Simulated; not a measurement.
Program: an electronic-structure code.

input.yaml

```yaml
crystal:
  periodic: [false, false, false]
  atoms:
    - { symbol: C, position_ang: [-0.163495, 1.542609, 1.372389] }
    - { symbol: C, position_ang: [0.541704, 0.667953, 0.906826] }
    - { symbol: S, position_ang: [1.49424, -0.558759, 0.235045] }
    - { symbol: B, position_ang: [0.282756, -1.204101, -0.992045] }
    - { symbol: O, position_ang: [-0.941318, -0.691785, -1.133128] }
    - { symbol: H, position_ang: [-0.763712, 2.323399, 1.802961] }
    - { symbol: H, position_ang: [0.662131, -2.12501, -1.668124] }
    - { symbol: H, position_ang: [-1.112307, 0.045685, -0.523924] }
basis:
  gaussian: { orbitals: def2-SVP }
hamiltonian:
  xc: pbe0
  dispersion: d4
neb:
  order_check: false
  images: 5
  f_tol: 0.03
  max_iterations: 8
  initial_path: linear
  final_atoms:
    - { symbol: C, position_ang: [0.03816488, 1.72291276, 1.64552672] }
    - { symbol: C, position_ang: [0.59035807, 0.81094765, 1.06629385] }
    - { symbol: S, position_ang: [1.4365767, -0.4455794, 0.31203112] }
    - { symbol: B, position_ang: [0.24203773, -1.08410039, -0.89930219] }
    - { symbol: O, position_ang: [-0.98271018, -0.54910846, -1.01958817] }
    - { symbol: H, position_ang: [-0.45667169, 2.52929686, 2.15419143] }
    - { symbol: H, position_ang: [0.65014114, -2.0080073, -1.56336865] }
    - { symbol: H, position_ang: [-1.51789764, -0.97637072, -1.69578412] }
  optimiser: bfgs
```

Launched with:

```bash
$ dft run input.yaml --threads 1 --pin off --max-ram 2048MiB --backend cpu --events-out ev --progress --plain --runs-dir out
```

**Question.** Does this input run?

**Answer.** The input was rejected before any iteration.

```
Error: YAML parse error: error: line 32 column 14: unknown variant `bfgs`, expected one of quadratic_models, fire, lbfgs
  --> <input>:32:14
   |
30 |     - { symbol: H, position_ang: [0.65014114, -2.0080073, -1.56336865] }
31 |     - { symbol: H, position_ang: [-1.51789764, -0.97637072, -1.69578412] }
32 |   optimiser: bfgs
   |              ^ unknown variant `bfgs`, expected one of quadratic_models, fire, lbfgs
```

The PBE0-D4/def2-SVP path search behind this (8 atoms in its input) lasted 0.02 s of wall time on one thread of Arm Neoverse V2. The host was shared, and the program was a development build.
